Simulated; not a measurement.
All-electron atom: Po LXV in [Ar] 3d2 (the NIST ground configuration).

Calculated with a radial shooting solver on a logarithmic mesh with Libxc functionals: scalar-relativistic Kohn-Sham, BLYP, spin-polarised, spherical densities, finite nucleus; open shells are filled with parallel spins first (spin-orbit coupling, left out, can overturn this in heavy ions); Fermi nuclear charge, rms radius 5.5628 fm.

Energy parts (hartree):
part                       energy
total                 -17769.4766
kinetic                20738.8921
electron-nucleus      -40279.3518
Hartree                 1994.3005
exchange-correlation    -223.3175

Orbitals (lengths in bohr, moments of r in powers of bohr; <r^-3> diverges for s and p1/2):
orbital,occ.,eigenvalue (hartree),<r^-3>,<r^4>,<1/r>
1s up,1,-3606.577,-,3.133e-07,105.2
1s down,1,-3606.571,-,3.133e-07,105.2
2s up,1,-794.9764,-,0.00004326,24.89
2s down,1,-794.5043,-,0.00004319,24.91
2p up,3,-705.0027,33020,0.00003604,21.68
2p down,3,-704.6145,33060,0.00003595,21.69
3s up,1,-306.3737,-,0.001256,9.785
3s down,1,-305.8087,-,0.001260,9.771
3p up,3,-280.2826,8909,0.001327,8.865
3p down,3,-279.7187,8879,0.001332,8.852
3d up,2,-258.7388,1094,0.0009059,8.310
3d down,0,-258.0212,1092,0.0009113,8.302
4s up,0,-159.5436,-,0.01535,5.016
4s down,0,-159.3151,-,0.01543,5.008
4p up,0,-149.2415,3380,0.01717,4.646
4p down,0,-149.0208,3368,0.01728,4.638

The highest occupied level is 3d up at -7040.6 eV. Summed over all electrons, <r^2> = 0.3187 bohr^2, which gives a Langevin (diamagnetic) susceptibility term of -0.252 x 10^-6 cm^3/mol. The spin density at the nucleus is -78.3 e/bohr^3 (1s -12.3, 2s -233.0, 3s 167.0). Spin moment in Bohr magnetons: 2. For comparison, the ionisation energy in NIST's Atomic Spectra Database is 7191 eV (theoretical). In exact Kohn-Sham theory the highest level is minus the ionisation energy; the functional's error, spin-orbit coupling or QED terms that a run lacks, the filling of open shells and the uncertainty of a tabulated value can all part the two.

Run time: the calculation behind this took 0.14 s (wall time) on one thread (processor not recorded).
